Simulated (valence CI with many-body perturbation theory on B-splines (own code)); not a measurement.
## Mt²⁸⁺: E2, M1 decay

Method: configuration interaction combined with many-body perturbation theory (CI+MBPT): three valence electrons over a frozen Dirac-Fock core [Xe] 4f14 5d10, radial functions for each j: 7 s, 7 p, 7 d, 7 f, 4 g, 2 h, with the one-electron correlation potential Σ1, the two-electron term Σ2, the three-electron term Σ3, Breit, model QED; selected CI, second order for the rest, scaled by the run's own slope (own B-spline code, finite nucleus).

The last digits are not significant, and no measured levels were compared; by estimate large intervals hold to a few tenths of a per cent, small ones and those within an open d or f shell to about a per cent. Excitations out of the core, of the other parity, are not computed and may begin above about 150 eV (a cautious bound); beyond it only levels of the ground parity were kept, without lifetimes. The start configuration was taken from a lighter ion of the sequence.

Lines 1 to 50 of 120 in falling wavelength, among levels below 1208700 cm⁻¹, chosen from the decays that carry over 1 % of a level's rate. Wavelengths and rates use the calculated energies. Electric multipoles are in the length gauge, E1 and E2 with the static RPA response of the core. Weak lines are less certain than strong ones. Lines between different terms over intervals too small for the method are left out, as are lines whose strength nearly cancels.

Levels are named by their leading jj configuration (3d3/2^4 stands for four electrons in 3d with j = 3/2), which in mixed levels can hold well under half, so a name can repeat and another be missing. Letters in brackets count levels of one name in rising energy.

```csv
λ vac (nm),Upper,Lower,Type,A (s⁻¹),Branch %
951.1,(5f5/2^2 5f7/2) J=7/2 [a],(5f5/2^2 5f7/2) J=9/2 [a],M1,1.62e+01,2.5
766.3,(5f5/2^2 5f7/2) J=15/2,(5f5/2^2 5f7/2) J=13/2,M1,2.29e+01,100.0
640.0,(5f5/2^3) J=5/2,(5f5/2^3) J=3/2,M1,4.23e+00,89.7
576.7,(5f5/2^2 5f7/2) J=9/2 [b],(5f5/2^2 5f7/2) J=7/2 [b],M1,8.29e+01,3.7
489.9,(5f5/2^2 5f7/2) J=1/2,(5f5/2^2 5f7/2) J=3/2 [a],M1,5.38e+01,2.0
485.0,(5f5/2^2 5f7/2) J=3/2 [b],(5f5/2^2 5f7/2) J=3/2 [a],M1,7.75e+01,4.0
474.5,(5f5/2^2 5f7/2) J=3/2 [b],(5f5/2^2 5f7/2) J=5/2 [a],M1,2.46e+01,1.3
448.7,(5f5/2^2 5f7/2) J=13/2,(5f5/2^2 5f7/2) J=11/2 [a],M1,2.13e+02,99.8
440.0,(5f5/2^2 5f7/2) J=11/2 [b],(5f5/2^2 5f7/2) J=13/2,M1,1.86e+01,1.9
381.8,(5f5/2 5f7/2^2) J=17/2,(5f5/2 5f7/2^2) J=15/2,M1,1.03e+02,6.1
373.9,(5f5/2 5f7/2 6s) J=13/2,(5f5/2 5f7/2 6s) J=11/2 [a],M1,3.16e+02,1.6
325.6,(5f5/2^2 5f7/2) J=11/2 [b],(5f5/2^2 5f7/2) J=9/2 [a],M1,6.46e+01,6.7
316.3,(5f5/2^2 5f7/2) J=5/2 [a],(5f5/2^3) J=5/2,M1,1.31e+02,6.7
311.8,(5f5/2^2 5f7/2) J=3/2 [a],(5f5/2^3) J=5/2,M1,7.18e+01,4.0
294.7,(5f5/2^2 5f7/2) J=7/2 [a],(5f5/2^3) J=5/2,M1,3.34e+01,5.1
291.0,(5f5/2 5f7/2^2) J=11/2 [a],(5f5/2^2 5f7/2) J=11/2 [b],M1,1.18e+02,3.2
265.3,(5f5/2^2 5f7/2) J=9/2 [b],(5f5/2^2 5f7/2) J=9/2 [a],M1,1.21e+02,5.4
262.1,(5f5/2 5f7/2^2) J=13/2 [b],(5f5/2 5f7/2^2) J=13/2 [a],M1,8.21e+01,4.0
259.7,(5f5/2 5f7/2^2) J=3/2 [a],(5f5/2^2 5f7/2) J=5/2 [b],M1,2.61e+02,2.1
252.9,(5f5/2 5f7/2^2) J=9/2 [b],(5f5/2^2 5f7/2) J=9/2 [b],M1,7.43e+02,4.1
251.1,(5f5/2 5f7/2^2) J=13/2 [a],(5f5/2^2 5f7/2) J=13/2,M1,5.02e+02,8.0
247.4,(5f5/2^3) J=5/2,(5f5/2^3) J=9/2,E2,4.78e-01,10.2
245.3,(5f5/2 5f7/2 6s) J=7/2 [a],(5f5/2^2 6s) J=5/2,M1,1.23e+03,3.6
235.5,(5f5/2 5f7/2^2) J=15/2,(5f5/2^2 5f7/2) J=15/2,M1,1.15e+03,40.5
235.3,(5f5/2 5f7/2^2) J=7/2 [a],(5f5/2^2 5f7/2) J=7/2 [b],M1,1.75e+02,1.1
233.0,(5f5/2^2 5f7/2) J=7/2 [c],(5f5/2^2 5f7/2) J=5/2 [b],M1,7.00e+02,4.9
228.5,(5f5/2^2 5f7/2) J=7/2 [b],(5f5/2^3) J=5/2,M1,2.24e+03,92.7
224.2,(5f5/2 5f7/2^2) J=11/2 [b],(5f5/2^2 5f7/2) J=9/2 [b],M1,4.82e+02,4.0
222.2,(5f5/2^2 5f7/2) J=11/2 [b],(5f5/2^2 5f7/2) J=11/2 [a],M1,5.09e+01,5.3
216.2,(5f5/2 5f7/2^2) J=5/2 [a],(5f5/2^2 5f7/2) J=3/2 [b],M1,3.55e+02,3.6
215.8,(5f5/2 5f7/2^2) J=9/2 [c],(5f5/2 5f7/2^2) J=7/2 [a],M1,6.41e+02,3.1
211.7,(5f5/2^2 5f7/2) J=5/2 [a],(5f5/2^3) J=3/2,M1,1.83e+03,92.5
209.7,(5f5/2^2 5f7/2) J=3/2 [a],(5f5/2^3) J=3/2,M1,1.70e+03,95.8
204.9,(5f5/2 5f7/2 6s) J=11/2 [a],(5f5/2^2 6s) J=9/2,M1,3.10e+03,37.5
204.4,(5f7/2^2 6s) J=9/2,(5f5/2 5f7/2 6s) J=7/2 [b],M1,8.47e+02,1.2
203.7,(5f5/2 5f7/2^2) J=9/2 [c],(5f5/2 5f7/2^2) J=9/2 [a],M1,3.16e+02,1.5
201.8,(5f5/2^2 5f7/2) J=11/2 [a],(5f5/2^3) J=9/2,M1,3.78e+03,100.0
201.6,(5f7/2^3) J=9/2,(5f5/2 5f7/2^2) J=9/2 [b],M1,5.77e+02,1.1
201.6,(5f5/2 5f7/2^2) J=9/2 [a],(5f5/2^2 5f7/2) J=7/2 [a],M1,1.22e+03,13.2
194.6,(5f5/2^2 5f7/2) J=7/2 [c],(5f5/2^2 5f7/2) J=7/2 [b],M1,2.41e+02,1.7
194.2,(5f7/2^3) J=15/2,(5f5/2 5f7/2^2) J=15/2,M1,1.75e+03,23.7
193.9,(5f5/2 5f7/2^2) J=11/2 [b],(5f5/2^2 5f7/2) J=11/2 [b],M1,1.60e+03,13.3
192.8,(5f5/2 5f7/2 6s) J=9/2 [a],(5f5/2^2 6s) J=9/2,M1,1.33e+02,1.5
192.5,(5f7/2^3) J=11/2,(5f5/2 5f7/2^2) J=11/2 [b],M1,1.38e+03,3.1
191.4,(5f5/2^2 5f7/2) J=5/2 [b],(5f5/2^3) J=5/2,M1,1.29e+03,46.6
191.0,(5f5/2 5f7/2^2) J=7/2 [a],(5f5/2^2 5f7/2) J=7/2 [a],M1,9.70e+02,6.4
190.9,(5f5/2 5f7/2^2) J=1/2,(5f5/2^2 5f7/2) J=3/2 [b],M1,2.35e+03,15.8
190.1,(5f5/2 5f7/2^2) J=1/2,(5f5/2^2 5f7/2) J=1/2,M1,3.09e+02,2.1
189.8,(5f5/2^2 5f7/2) J=3/2 [b],(5f5/2^3) J=5/2,M1,7.65e+02,39.6
189.3,(5f7/2^3) J=3/2,(5f5/2 5f7/2^2) J=1/2,M1,8.92e+02,3.8
```

Cost: the calculation behind this took 81 s of wall time on one thread of Intel Xeon at 2.3 GHz. The host was shared with other jobs, which can slow a run.
